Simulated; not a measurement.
Consider the redistribution: `NB(F)Cl` + `O[CH2][ZnH]` → `NB(O)F` + `Cl[CH2][ZnH]`.

Isolated molecules relaxed with PBE0-D4/def2-TZVP; ΔE leaves out vibrations. CCSD(T)/CBS adds triple-zeta CCSD(T) − MP2 to the extrapolated MP2 energy (def2 sets, frozen cores). Scalar relativity is left out up to krypton. Each species was taken in one conformer, which may not be the lowest.

| species | CCSD(T)/CBS(def2) energy (Eh) |
| --- | --- |
| `NB(F)Cl` | -640.42619 |
| `O[CH2][ZnH]` | -1893.96502 |
| `NB(O)F` | -256.43442 |
| `Cl[CH2][ZnH]` | -2277.98947 |

Work out ΔE.

ΔE = (-256.43442) + (-2277.98947) − (-640.42619) − (-1893.96502) = -0.03268 Eh = -0.89 eV.

Largest T1 diagnostic among the species: 0.014.

From BLYP to BHLYP (50 % exact exchange), in def2-TZVPP and without D4, ΔE moves by −0.14 eV. At CCSD(T), def2-SVP lies +0.13 eV from the extrapolated value and def2-TZVPP +0.03 eV.

Wall times of runs on species here: PBE0-D4/def2-TZVP vibrational analysis (4 runs), 46 to 89 s each. They ran on 2 threads of Arm Neoverse V1 or Arm Neoverse V2 (where recorded). Some shared hosts; development build.
